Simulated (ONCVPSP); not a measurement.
promethium: ONCV pseudisation with PBEsol, scalar-relativistic reference atom.

Input for ONCVPSP 4.0.1:

```
# ATOM AND REFERENCE CONFIGURATION
# atsym  z   nc   nv     iexc    psfile
  Pm 61.00    9    4  -116133      upf
#
#   n    l    f
    1    0    2.00
    2    0    2.00
    2    1    6.00
    3    0    2.00
    3    1    6.00
    3    2   10.00
    4    0    2.00
    4    1    6.00
    4    2   10.00
    4    3    5.00
    5    0    2.00
    5    1    6.00
    6    0    2.00
#
# PSEUDOPOTENTIAL AND OPTIMIZATION
# lmax
    3
#
#   l,   rc,      ep,       ncon, nbas, qcut
    0    2.20    0.00    3    7    5.00
    1    2.45    0.00    5    9    6.00
    2    1.85    0.41    3    6    6.10
    3    1.15    0.00    4    8   17.20
#
# LOCAL POTENTIAL
# lloc, lpopt,  rc(5),   dvloc0
    4    5    1.00    0.00
#
# VANDERBILT-KLEINMAN-BYLANDER PROJECTORs
# l, nproj, debl
    0    2    2.10
    1    2    0.40
    2    2    0.90
    3    3    3.80
#
# MODEL CORE CHARGE
# icmod, fcfact, rcfact
    2    0.45    0.75
#
# LOG DERIVATIVE ANALYSIS
# epsh1, epsh2, depsh
   -3.00    5.00    0.02
#
# OUTPUT GRID
# rlmax, drl
    6.00    0.01
#
# TEST CONFIGURATIONS
# ncnf
    4
# nvcnf
#   n    l    f
    4
    4    3    5.00
    5    0    2.00
    5    1    6.00
    6    0    1.00
#
    4
    4    3    5.00
    5    0    2.00
    5    1    6.00
    6    0    0.00
#
    4
    4    3    4.00
    5    0    2.00
    5    1    6.00
    6    0    0.00
#
    5
    4    3    5.00
    5    0    2.00
    5    1    6.00
    6    0    0.00
    6    1    1.00
#
```

Command:

```bash
oncvpsp.x < Pm.dat > Pm.out
```

Output (shortened: citation, most of the input echo, consistency checks and plot data are left out):

```
ONCVPSP  (Optimized Norm-Conservinng Vanderbilt PSeudopotential)
scalar-relativistic version 4.0.1

#   n    l    f        energy (Ha)
    1    0    2.00    -1.6538993E+03
    2    0    2.00    -2.6891398E+02
    2    1    6.00    -2.4017274E+02
    3    0    2.00    -5.8632833E+01
    3    1    6.00    -4.9609651E+01
    3    2   10.00    -3.7238024E+01
    4    0    2.00    -1.1649388E+01
    4    1    6.00    -8.6881972E+00
    4    2   10.00    -4.5073485E+00
    4    3    5.00    -8.0468172E-02
    5    0    2.00    -1.5398215E+00
    5    1    6.00    -8.3360163E-01
    6    0    2.00    -1.3085151E-01

Reference configufation results
  iterations    33
  all-electron total energy (Ha)   -1.00169700D+04

Begin loop to  construct optimized pseudo wave functions
and semi-local pseudopoentials for all angular momenta

Calculating optimized projector #   1

 for l=   0

    Fraction of norm inside rc  0.930263
    Optimizing pswf for qcut=   5.00 a_B^-1,  ecut=  12.48 Ha
    Residual kinetic energy error=  9.63D-06 Ha

    Energy error per electron        Cutoff
         Ha          eV             Ha
         0.01000     0.27211        6.28
         0.00100     0.02721        8.77
         0.00010     0.00272       10.70
         0.00001     0.00027       12.45

Calculating optimized projector #   2

 for l=   0

    Fraction of norm inside rc  0.048407
    Optimizing pswf for qcut=   5.00 a_B^-1,  ecut=  12.48 Ha
    Residual kinetic energy error=  6.07D-06 Ha

    Energy error per electron        Cutoff
         Ha          eV             Ha
         0.01000     0.27211        2.60
         0.00100     0.02721        7.94
         0.00010     0.00272       10.24
         0.00001     0.00027       12.07

WARNING wellstate: negative energy specified for n= 6 l=  1
WARNING scattering state with energy  0.25000000
WARNING will be used for the first projector

   Wellstate for l =  1  n =  6
     eigenvalue =   0.2500
     asymptotic potential =   0.7500
     half-point radius =  4.3311

Calculating optimized projector #   1

 for l=   1

    Fraction of norm inside rc  0.892553
    Optimizing pswf for qcut=   6.00 a_B^-1,  ecut=  18.02 Ha
    Residual kinetic energy error=  1.82D-06 Ha

    Energy error per electron        Cutoff
         Ha          eV             Ha
         0.01000     0.27211        4.44
         0.00100     0.02721       11.04
         0.00010     0.00272       14.09
         0.00001     0.00027       16.45

Calculating optimized projector #   2

 for l=   1

    Fraction of norm inside rc  0.136855
    Optimizing pswf for qcut=   6.00 a_B^-1,  ecut=  18.02 Ha
    Residual kinetic energy error=  2.19D-06 Ha

    Energy error per electron        Cutoff
         Ha          eV             Ha
         0.01000     0.27211        4.16
         0.00100     0.02721       10.63
         0.00010     0.00272       14.06
         0.00001     0.00027       16.56

WARNING wellstate: moderately localized bound state found for n= 5 l=  2
WARNING scattering state with energy  0.05000000
WARNING will be used for the first projector

   Wellstate for l =  2  n =  5
     eigenvalue =   0.0500
     asymptotic potential =   0.5500
     half-point radius =  3.2636

   Wellstate for l =  2  n =  6
     eigenvalue =   0.9500
     asymptotic potential =   1.4500
     half-point radius =  3.9892

Calculating optimized projector #   1

 for l=   2

    Fraction of norm inside rc  0.326956
    Optimizing pswf for qcut=   6.10 a_B^-1,  ecut=  18.61 Ha
    Residual kinetic energy error=  1.58D-06 Ha

    Energy error per electron        Cutoff
         Ha          eV             Ha
         0.01000     0.27211        5.32
         0.00100     0.02721        7.24
         0.00010     0.00272        9.81
         0.00001     0.00027       16.15

Calculating optimized projector #   2

 for l=   2

    Fraction of norm inside rc  0.191175
    Optimizing pswf for qcut=   6.10 a_B^-1,  ecut=  18.61 Ha
    Residual kinetic energy error=  4.45D-05 Ha

    Energy error per electron        Cutoff
         Ha          eV             Ha
         0.01000     0.27211        5.88
         0.00100     0.02721        7.86
         0.00010     0.00272        9.81
         0.00001     0.00027       52.09

   Wellstate for l =  3  n =  6
     eigenvalue =   3.7195
     asymptotic potential =   4.2195
     half-point radius =  2.6849

   Wellstate for l =  3  n =  7
     eigenvalue =   7.5195
     asymptotic potential =   8.0195
     half-point radius =  2.4960

Calculating optimized projector #   1

 for l=   3

    Fraction of norm inside rc  0.676040
    Optimizing pswf for qcut=  17.22 a_B^-1,  ecut= 148.20 Ha
    Residual kinetic energy error=  4.62D-05 Ha

    Energy error per electron        Cutoff
         Ha          eV             Ha
         0.01000     0.27211       92.13
         0.00100     0.02721      107.62
         0.00010     0.00272      122.97

Calculating optimized projector #   2

 for l=   3

    Fraction of norm inside rc  0.075149
    Optimizing pswf for qcut=  17.22 a_B^-1,  ecut= 148.20 Ha
    Residual kinetic energy error=  2.47D-07 Ha

    Energy error per electron        Cutoff
         Ha          eV             Ha
         0.01000     0.27211       91.55
         0.00100     0.02721      109.32
         0.00010     0.00272      123.05
         0.00001     0.00027      134.23

Calculating optimized projector #   3

 for l=   3

    Fraction of norm inside rc  0.083556
    Optimizing pswf for qcut=  17.22 a_B^-1,  ecut= 148.20 Ha
    Residual kinetic energy error=  2.29D-06 Ha

    Energy error per electron        Cutoff
         Ha          eV             Ha
         0.01000     0.27211       99.95
         0.00100     0.02721      117.91
         0.00010     0.00272      131.59
         0.00001     0.00027      142.03

Construct Vanderbilt / Kleinmman-Bylander projectors

B matrix Hermiticity error, ll=   0
   1   2    9.8590E-05

  Orthonormal projector coefficients  1.4298E+01  1.0072E+00

B matrix Hermiticity error, ll=   1
   1   2    9.9779E-05

  Orthonormal projector coefficients  1.0472E+01  7.7259E-01

B matrix Hermiticity error, ll=   2
   1   2    7.4182E-05

  Orthonormal projector coefficients  6.1262E+00  5.3072E-01

B matrix Hermiticity error, ll=   3
   1   2   -6.6253E-04
   1   3    8.7335E-04
   2   3    3.3688E-04

  Orthonormal projector coefficients -2.6289E+01 -1.1378E+01 -2.0093E+00

Model core correction analysis
  based on d2Exc/dn_idn_j

d2excae - all-electron derivatives

   -1.741793D-02   -1.305851D-02   -1.030784D-02   -1.770495D-03
   -1.305820D-02   -2.487441D-02   -2.174203D-02   -1.490559D-03
   -1.030757D-02   -2.174203D-02   -2.205622D-02   -2.786073D-03
   -1.770021D-03   -1.490351D-03   -2.785536D-03   -2.635487D-02

d2excps - pseudofunction derivatives with no core correction

   -4.769984D-02   -2.437257D-02   -1.507924D-02   -2.680316D-03
   -2.437346D-02   -2.617060D-02   -2.251365D-02   -1.677302D-03
   -1.507945D-02   -2.251361D-02   -2.310159D-02   -2.876302D-03
   -2.679954D-03   -1.677053D-03   -2.875765D-03   -2.637078D-02

rms 2nd derivative error    8.747427E-03

amplitude prefactor, scale prefactor
   13.6882    1.1313

d2excps - pseudofunction derivatives with core correction

   -2.418380D-02   -1.582792D-02   -1.161576D-02   -1.959968D-03
   -1.582775D-02   -2.155752D-02   -2.029832D-02   -1.296933D-03
   -1.161550D-02   -2.029816D-02   -2.199638D-02   -2.685560D-03
   -1.959496D-03   -1.296709D-03   -2.685019D-03   -2.634085D-02

rms 2nd derivative error    2.234389E-03

Pseudoatom total energy  -68.902313

Diagnostic tests using Vanderbilt-Kleinman-Bylander pseudopotentials
  1 or more projectors used as specified by nproj input data

   l    rcore       rmatch      e in        delta e   norm test  slope test

   0   2.2050573   2.2720076  -1.5398215   0.0000140   1.0001414   1.0001453
   0   2.2050573   2.2720076  -0.1308515   0.0000018   1.0000304   1.0000194

   1   2.4557465   2.5303082  -0.8336016  -0.0000011   1.0000694   1.0000718
   1   2.4557465   2.5303082   0.2500000   0.0000021   1.0002437   1.0002437

   2   1.8538664   1.9101538   0.0500000   0.0000061   1.0000851   1.0000851
   2   1.8538664   1.9101538   0.9500000   0.0000710   1.0001716   1.0001716

   3   1.1556810   1.1907699  -0.0804682   0.0000100   1.0002506   1.0001668
   3   1.1556810   1.1907699   3.7195318   0.0001726   1.0005279   1.0005279
   3   1.1556810   1.1907699   7.5195318   0.0003707   1.0006682   1.0006682

 Testing for bound ghosts
   n   l    E NL Schr. Eq   E Basis Diag.   E Cutoff

       0                       -6.607099     39.11  WARNING - GHOST(-)
   1   0       -1.539808       -1.539808     39.11
   2   0       -0.130850       -0.092778     39.11

   2   1       -0.833603       -0.833598     65.74

   3   2       -0.066864       -0.033454     53.11

   4   3       -0.080458       -0.068987    369.35

 Testing for highly-localized positive-energy ghosts
       l    <radius>/rc     E Basis Diag.   E Cutoff

       1        0.193001        0.782852     65.74  WARNING - GHOST(+)

       2        0.996489        4.380661     53.11  WARNING - GHOST(+)

Test configuration 0

   n   l     f        eae           eps        diff
   1   0  2.0000-1653.89925406
   2   0  2.0000 -268.91397785
   2   1  6.0000 -240.17274363
   3   0  2.0000  -58.63283256
   3   1  6.0000  -49.60965053
   3   2 10.0000  -37.23802423
   4   0  2.0000  -11.64938770
   4   1  6.0000   -8.68819718
   4   2 10.0000   -4.50734847
   4   3  5.0000   -0.08046817   -0.08045814    1.00D-05
   5   0  2.0000   -1.53982154   -1.53980758    1.40D-05
   5   1  6.0000   -0.83360163   -0.83360268   -1.06D-06
   6   0  2.0000   -0.13085151   -0.13084975    1.77D-06

    Total energies and differences
      AE_ref= -1.00169700D+04  AE_tst= -1.00169700D+04  dif=  0.00D+00
      PS_ref= -6.89023127D+01  PS_tst= -6.89023127D+01  dif= -5.97D-13
      PSP excitation error=  5.97D-13

Test configuration 1

   n   l     f        eae           eps        diff
   1   0  2.0000-1654.12127673
   2   0  2.0000 -269.13492065
   2   1  6.0000 -240.39382805
   3   0  2.0000  -58.85238266
   3   1  6.0000  -49.82923022
   3   2 10.0000  -37.45773352
   4   0  2.0000  -11.86946274
   4   1  6.0000   -8.90847060
   4   2 10.0000   -4.72794706
   4   3  5.0000   -0.30142519   -0.30170808   -2.83D-04
   5   0  2.0000   -1.76341320   -1.76315649    2.57D-04
   5   1  6.0000   -1.05662653   -1.05657404    5.25D-05
   6   0  1.0000   -0.30533132   -0.30529457    3.67D-05

    Total energies and differences
      AE_ref= -1.00169700D+04  AE_tst= -1.00167531D+04  dif=  2.17D-01
      PS_ref= -6.89023127D+01  PS_tst= -6.86857321D+01  dif=  2.17D-01
      PSP excitation error=  3.02D-04

Test configuration 2

   n   l     f        eae           eps        diff
   1   0  2.0000-1654.38173328
   2   0  2.0000 -269.39365249
   2   1  6.0000 -240.65275096
   3   0  2.0000  -59.10908689
   3   1  6.0000  -50.08597426
   3   2 10.0000  -37.71466592
   4   0  2.0000  -12.12679597
   4   1  6.0000   -9.16605707
   4   2 10.0000   -4.98593367
   4   3  5.0000   -0.55921370   -0.56017435   -9.61D-04
   5   0  2.0000   -2.02427212   -2.02377347    4.99D-04
   5   1  6.0000   -1.31527761   -1.31512945    1.48D-04

    Total energies and differences
      AE_ref= -1.00169700D+04  AE_tst= -1.00163547D+04  dif=  6.15D-01
      PS_ref= -6.89023127D+01  PS_tst= -6.82872677D+01  dif=  6.15D-01
      PSP excitation error=  2.66D-04

Test configuration 3

psatom: WARNING lschvkbb convergence error n,l,iter=   4   3   3
ea(ii),et,emin,emax -8.045814E-02 -8.850396E-02 -8.850396E-02 -8.850396E-02
run_config: WARNING for fully non-local PS atom, stg. 1
 WARNING no output for configuration 4

Test configuration 4

   n   l     f        eae           eps        diff
   1   0  2.0000-1654.16474849
   2   0  2.0000 -269.17792398
   2   1  6.0000 -240.43684949
   3   0  2.0000  -58.89476621
   3   1  6.0000  -49.87162189
   3   2 10.0000  -37.50019837
   4   0  2.0000  -11.91226356
   4   1  6.0000   -8.95137918
   4   2 10.0000   -4.77103718
   4   3  5.0000   -0.34456734   -0.34554534   -9.78D-04
   5   0  2.0000   -1.80836320   -1.80793519    4.28D-04
   5   1  6.0000   -1.10047485   -1.10023583    2.39D-04
   6   1  1.0000   -0.21679977   -0.21677366    2.61D-05

    Total energies and differences
      AE_ref= -1.00169700D+04  AE_tst= -1.00166410D+04  dif=  3.29D-01
      PS_ref= -6.89023127D+01  PS_tst= -6.85736587D+01  dif=  3.29D-01
      PSP excitation error=  3.19D-04
```

Note: ghosts flagged at negative energy: s at -179.8 eV; GHOST(+) flagged for p at 21.3 eV, d at 119.2 eV. A true bound ghost makes a file unfit for plane-wave use.

The run took about 5.2 s on one core of a shared server CPU.
